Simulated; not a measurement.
CH7N3W⁻, that is W(CH)(NH2)3 with one electron more. Total charge -1; doublet. Geometry PBE0-D4/def2-SVP, that of the neutral singlet; atoms count from 1.

```
atom   x (Å)   y (Å)   z (Å)
  W1   0.002   0.014  -0.032
  C2   0.090   0.697  -1.633
  H3   0.146   1.126  -2.636
  N4  -1.918  -0.303   0.211
  H5  -2.296  -0.706   1.068
  H6  -2.671  -0.113  -0.440
  N7   0.758   1.426   1.098
  H8   1.113   2.332   0.814
  H9   0.844   1.324   2.108
 N10   1.097  -1.606  -0.178
 H11   1.242  -2.235   0.611
 H12   1.593  -1.955  -0.991
```

In the def2 sets W takes a core potential; there is no spin–orbit coupling. The highest occupied level of the charge -1 doublet lies above zero (up to 1.77 eV). By energy differences it is unbound by 0.54 eV (vertical, against the charge 0 singlet, at PBE0-D4/def2-TZVPD) and held by the finite basis.

Estimate the Mulliken populations from the PBE0/def2-TZVPD orbitals of the program.


| atom | charge (e) | spin (α − β) | d electrons |
| --- | --- | --- | --- |
| W1 | -0.41 | 0.86 | 3.89 |
| C2 | -0.76 | 0.38 | – |
| H3 | 0.36 | -0.11 | – |
| N4 | -0.37 | -0.03 | – |
| H5 | 0.12 | 0.03 | – |
| H6 | 0.18 | -0.04 | – |
| N7 | -0.36 | -0.03 | – |
| H8 | 0.18 | -0.04 | – |
| H9 | 0.12 | 0.03 | – |
| N10 | -0.36 | -0.03 | – |
| H11 | 0.12 | 0.03 | – |
| H12 | 0.18 | -0.04 | – |
Mulliken values depend strongly on the basis. With diffuse functions, as here, like atoms can get unlike values, and bond orders can come out too low or too high.

Where does the spin sit?

Summed by element: W 0.86, C 0.38, H -0.14, N -0.10, of 1 unpaired in all. Largest on single atoms: W1 0.86, C2 0.38, H3 -0.11.

And the Mayer bond orders between heavy atoms (over 0.3)?

W1–C2 3.31 (1.74 Å); W1–N4 1.15 (1.96 Å); W1–N7 1.15 (1.96 Å); W1–N10 1.15 (1.96 Å).
